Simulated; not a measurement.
Ideal-gas functions of CH3F3Si (`C[Si](F)(F)F`) at 800 K and 1 bar, from a frequency run at PBE0-D4/def2-TZVP.

Molar mass 100.11 g/mol, point group C3v (symmetry number 3), electronic degeneracy 1, moments of inertia 125.715, 137.048, 137.048 u Å². Harmonic wavenumbers (cm⁻¹, unscaled): 137, 216, 216, 324, 324, 382, 700, 790, 790, 906, 987, 987, 1300, 1446, 1446, 3065, 3153, 3153.

Use S(trans) = R[1.5 ln M + 2.5 ln T − 1.1517]; rotational temperatures θ = 24.2544 K / I; S(rot) = R[ln(√π/σ · √(T³/θAθBθC)) + 1.5]; for each mode x = 1.438777 ν̃/T, S = R[x/(eˣ − 1) − ln(1 − e⁻ˣ)] and H = RT x/(eˣ − 1); 1 cm⁻¹ = 0.0119627 kJ/mol; R = 8.31446 J/(mol·K).

**Question.** By hand: the entropy, in J/(mol·K).

**Answer.** Translation 186.8. Rotation: θ = 0.1929, 0.177, 0.177 K, giving 112.7. Vibration, mode by mode: 19.98, 16.23, 16.23, 12.92, 12.92, 11.60, 6.93, 6.06, 6.06, 5.12, 4.56, 4.56, 2.92, 2.38, 2.38, 0.22, 0.19, 0.19, in all 131.4. Electronic 0.0. Sum 430.9 J/(mol·K).

**Question.** By hand: H − E and G − E in kJ/mol, counted from the electronic energy.

**Answer.** Zero-point energy ½ × 20322 × 0.0119627 = 121.6; thermal vibration 52.8; translation, rotation and pV give 4 RT = 26.6. H − E = 201.0 kJ/mol, and G − E = 201.0 − 800 × 430.9/1000 = -143.7 kJ/mol.

Vibration gives 30 % of the entropy, 20.0 J/(mol·K) of it from the mode under 150 cm⁻¹: soft modes count most, and the harmonic formula is weakest for them.

Wall-clock times of runs on this molecule (8 atoms): PBE0-D4/def2-TZVP relaxation, 15 s; PBE0-D4/def2-TZVP vibrational analysis, 71 s. They ran on 2 threads (processor not recorded). The program was a development build.
